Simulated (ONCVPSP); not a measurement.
silicon (Si): ONCV pseudisation with LDA (Perdew-Zunger), scalar-relativistic reference atom.

ONCVPSP 4.0.1 was run on this input:

```
# ATOM AND REFERENCE CONFIGURATION
# atsym  z   nc   nv     iexc    psfile
  Si 14.00    1    4        3      upf
#
#   n    l    f
    1    0    2.00
    2    0    2.00
    2    1    6.00
    3    0    2.00
    3    1    1.75
#
# PSEUDOPOTENTIAL AND OPTIMIZATION
# lmax
    2
#
#   l,   rc,      ep,       ncon, nbas, qcut
    0    1.10    0.00    4    8   11.70
    1    0.80    0.00    4    9   15.40
    2    0.90    0.02    4    8   12.40
#
# LOCAL POTENTIAL
# lloc, lpopt,  rc(5),   dvloc0
    4    2    0.70    0.00
#
# VANDERBILT-KLEINMAN-BYLANDER PROJECTORs
# l, nproj, debl
    0    2    1.60
    1    2    1.50
    2    1    1.90
#
# MODEL CORE CHARGE
# icmod, fcfact, rcfact
    0    0.00    0.00
#
# LOG DERIVATIVE ANALYSIS
# epsh1, epsh2, depsh
   -7.00    5.00    0.04
#
# OUTPUT GRID
# rlmax, drl
    6.00    0.01
#
# TEST CONFIGURATIONS
# ncnf
    4
# nvcnf
#   n    l    f
    4
    2    0    2.00
    2    1    6.00
    3    0    2.00
    3    1    2.00
#
    4
    2    0    2.00
    2    1    6.00
    3    0    2.00
    3    1    1.00
#
    4
    2    0    2.00
    2    1    6.00
    3    0    2.00
    3    1    0.00
#
    4
    2    0    2.00
    2    1    5.00
    3    0    2.00
    3    1    2.00
#
```

Command:

```bash
oncvpsp.x < Si.dat > Si.out
```

Resulting log (shortened: citation, most of the input echo, consistency checks and plot data are left out):

```
ONCVPSP  (Optimized Norm-Conservinng Vanderbilt PSeudopotential)
scalar-relativistic version 4.0.1

#   n    l    f        energy (Ha)
    1    0    2.00    -6.5436835E+01
    2    0    2.00    -5.1766412E+00
    2    1    6.00    -3.5916078E+00
    3    0    2.00    -4.6978397E-01
    3    1    1.75    -2.1725444E-01

Reference configufation results
  iterations    22
  all-electron total energy (Ha)   -2.88773596D+02

Begin loop to  construct optimized pseudo wave functions
and semi-local pseudopoentials for all angular momenta

Calculating optimized projector #   1

 for l=   0

    Fraction of norm inside rc  0.965068
    Optimizing pswf for qcut=  11.71 a_B^-1,  ecut=  68.54 Ha
    Residual kinetic energy error=  7.94D-09 Ha

    Energy error per electron        Cutoff
         Ha          eV             Ha
         0.01000     0.27211       24.93
         0.00100     0.02721       33.37
         0.00010     0.00272       40.63
         0.00001     0.00027       47.07

Calculating optimized projector #   2

 for l=   0

    Fraction of norm inside rc  0.069124
    Optimizing pswf for qcut=  11.71 a_B^-1,  ecut=  68.54 Ha
    Residual kinetic energy error=  2.93D-07 Ha

    Energy error per electron        Cutoff
         Ha          eV             Ha
         0.01000     0.27211       17.63
         0.00100     0.02721       24.91
         0.00010     0.00272       31.04
         0.00001     0.00027       46.83

Calculating optimized projector #   1

 for l=   1

    Fraction of norm inside rc  0.844589
    Optimizing pswf for qcut=  15.40 a_B^-1,  ecut= 118.54 Ha
    Residual kinetic energy error=  1.04D-04 Ha

    Energy error per electron        Cutoff
         Ha          eV             Ha
         0.01000     0.27211       87.98
         0.00100     0.02721      103.80
         0.00010     0.00272      119.44
         0.00001     0.00027      407.45

Calculating optimized projector #   2

 for l=   1

    Fraction of norm inside rc  0.025171
    Optimizing pswf for qcut=  15.40 a_B^-1,  ecut= 118.54 Ha
    Residual kinetic energy error=  1.88D-05 Ha

    Energy error per electron        Cutoff
         Ha          eV             Ha
         0.01000     0.27211       66.94
         0.00100     0.02721       89.98
         0.00010     0.00272      107.09
         0.00001     0.00027      126.77

   Wellstate for l =  2  n =  3
     eigenvalue =   0.0200
     asymptotic potential =   0.5200
     half-point radius = 20.8061

Calculating optimized projector #   1

 for l=   2

    Fraction of norm inside rc  0.001629
    Optimizing pswf for qcut=  12.41 a_B^-1,  ecut=  77.02 Ha
    Residual kinetic energy error=  2.35D-07 Ha

    Energy error per electron        Cutoff
         Ha          eV             Ha
         0.01000     0.27211        3.32
         0.00100     0.02721       13.59
         0.00010     0.00272       32.54
         0.00001     0.00027       51.94

Construct Vanderbilt / Kleinmman-Bylander projectors

B matrix Hermiticity error, ll=   0
   1   2    5.0192E-04

  Orthonormal projector coefficients  2.1968E+00 -1.0136E+00

B matrix Hermiticity error, ll=   1
   1   2    2.8194E-04

  Orthonormal projector coefficients -2.1262E+01 -5.6416E+00

Pseudoatom total energy -100.737780

Diagnostic tests using Vanderbilt-Kleinman-Bylander pseudopotentials
  1 or more projectors used as specified by nproj input data

   l    rcore       rmatch      e in        delta e   norm test  slope test

   0   1.1019266   1.1353834  -5.1766412   0.0000101   1.0002144   1.0001903
   0   1.1019266   1.1353834  -0.4697840   0.0000085   1.0000373   1.0000294

   1   0.8025270   0.8268935  -3.5916078  -0.0000439   1.0001763   1.0002141
   1   0.8025270   0.8268935  -0.2172544   0.0000151   1.0001213   1.0001221

   2   0.9045223   0.9319856   0.0200000   0.0000819   1.0000041   1.0000041

 Testing for bound ghosts
   n   l    E NL Schr. Eq   E Basis Diag.   E Cutoff

   1   0       -5.176631       -5.176630    217.51
   2   0       -0.469775       -0.331671    217.51

   2   1       -3.591652       -3.590723    613.87
   3   1       -0.217239        0.622019    613.87

 Testing for highly-localized positive-energy ghosts
       l    <radius>/rc     E Basis Diag.   E Cutoff

Test configuration 0

   n   l     f        eae           eps        diff
   1   0  2.0000  -65.43683494
   2   0  2.0000   -5.17664120   -5.17663113    1.01D-05
   2   1  6.0000   -3.59160785   -3.59165172   -4.39D-05
   3   0  2.0000   -0.46978397   -0.46977549    8.49D-06
   3   1  1.7500   -0.21725444   -0.21723932    1.51D-05

    Total energies and differences
      AE_ref= -2.88773596D+02  AE_tst= -2.88773596D+02  dif=  0.00D+00
      PS_ref= -1.00737780D+02  PS_tst= -1.00737780D+02  dif=  2.13D-13
      PSP excitation error= -2.13D-13

Test configuration 1

   n   l     f        eae           eps        diff
   1   0  2.0000  -65.35752805
   2   0  2.0000   -5.09838519   -5.09839113   -5.94D-06
   2   1  6.0000   -3.51325180   -3.51341535   -1.64D-04
   3   0  2.0000   -0.39999499   -0.39998597    9.01D-06
   3   1  2.0000   -0.15319675   -0.15318618    1.06D-05

    Total energies and differences
      AE_ref= -2.88773596D+02  AE_tst= -2.88819811D+02  dif= -4.62D-02
      PS_ref= -1.00737780D+02  PS_tst= -1.00783995D+02  dif= -4.62D-02
      PSP excitation error= -8.18D-07

Test configuration 2

   n   l     f        eae           eps        diff
   1   0  2.0000  -65.71388127
   2   0  2.0000   -5.44770713   -5.44767952    2.76D-05
   2   1  6.0000   -3.86318355   -3.86267447    5.09D-04
   3   0  2.0000   -0.70222983   -0.70222115    8.68D-06
   3   1  1.0000   -0.43192223   -0.43187613    4.61D-05

    Total energies and differences
      AE_ref= -2.88773596D+02  AE_tst= -2.88532098D+02  dif=  2.41D-01
      PS_ref= -1.00737780D+02  PS_tst= -1.00496291D+02  dif=  2.41D-01
      PSP excitation error=  9.09D-06

Test configuration 3

   n   l     f        eae           eps        diff
   1   0  2.0000  -66.16430778
   2   0  2.0000   -5.88232286   -5.88235277   -2.99D-05
   2   1  6.0000   -4.29903749   -4.29727023    1.77D-03
   3   0  2.0000   -1.05341640   -1.05339070    2.57D-05

    Total energies and differences
      AE_ref= -2.88773596D+02  AE_tst= -2.87939914D+02  dif=  8.34D-01
      PS_ref= -1.00737780D+02  PS_tst= -9.99041742D+01  dif=  8.34D-01
      PSP excitation error=  7.56D-05

Test configuration 4

   n   l     f        eae           eps        diff
   1   0  2.0000  -66.80782687
   2   0  2.0000   -6.14945423   -6.15735746   -7.90D-03
   2   1  5.0000   -4.60638428   -4.58101613    2.54D-02
   3   0  2.0000   -0.81988152   -0.82083819   -9.57D-04
   3   1  2.0000   -0.51956402   -0.51842173    1.14D-03

    Total energies and differences
      AE_ref= -2.88773596D+02  AE_tst= -2.84774356D+02  dif=  4.00D+00
      PS_ref= -1.00737780D+02  PS_tst= -9.67494497D+01  dif=  3.99D+00
      PSP excitation error=  1.09D-02
```

The run took about 3.7 s on one core of a shared server CPU.
